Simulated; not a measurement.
Reactions of CH6AlBSSe (`B[Se][CH2][AlH][SH]`).

Computed with an electronic-structure code on PBE0-D4/def2-TZVP structures; ΔE is electronic, products minus reactants. CBS: MP2 limit from def2 TZ/QZ plus the TZ coupled-cluster correction, frozen cores. This one scheme is used for every species. Functionals use def2-TZVPP. For Se outer-core shells are correlated without core-valence functions, which leaves a few kJ/mol of doubt a bond. Scalar relativity is left out up to krypton. One conformer a species, not always the lowest.

| reaction | CCSD(T)/CBS(def2) (eV) |
| --- | --- |
| `B[Se][CH2][AlH][SH]` + `NC[SiH3]` → `[SiH3]C[NH][AlH][SH]` + `B[Se]C` | -0.75 |
| `B[Se][CH2][AlH][SH]` + `CCO` → `B[Se]C(C)O` + `[CH3][AlH][SH]` | ? |
| `B[Se][CH2][AlH][SH]` + `[SiH3][SiH3]` → `B[Se][SiH2][SiH3]` + `[CH3][AlH][SH]` | -0.87 |
| `B[Se][CH2][AlH][SH]` + `C=O` → `B[Se]C=O` + `[CH3][AlH][SH]` | -0.25 |
| `B[Se][CH2][AlH][SH]` + `C[SiH3]` → `B[Se][SiH2]C` + `[CH3][AlH][SH]` | ? |
| `B[Se][CH2][AlH][SH]` + H₂S → `[SH][AlH][SH]` + `B[Se]C` | -1.00 |
| `B[Se][CH2][AlH][SH]` + `NCF` → `FC[NH][AlH][SH]` + `B[Se]C` | -0.69 |

Task: Fill in the missing values. (An estimate is asked.)

Result: the program gave: `B[Se][CH2][AlH][SH]` + `CCO` → `B[Se]C(C)O` + `[CH3][AlH][SH]`: -0.01 eV; `B[Se][CH2][AlH][SH]` + `C[SiH3]` → `B[Se][SiH2]C` + `[CH3][AlH][SH]`: -0.91 eV.

Largest T1 diagnostic: 0.016, for `B[Se]C=O`.

Wall times of runs on species here (3 to 13 atoms): PBE0-D4/def2-TZVPP single point (17 runs), 0.25 to 6 s each; PBE0-D4/def2-TZVP vibrational analysis (12 runs), 2.9 s to 3.3 min each. They ran on 2 to 4 threads of various Arm Neoverse and Intel Xeon processors (where recorded). Some hosts were shared with other jobs. The program was a development build.
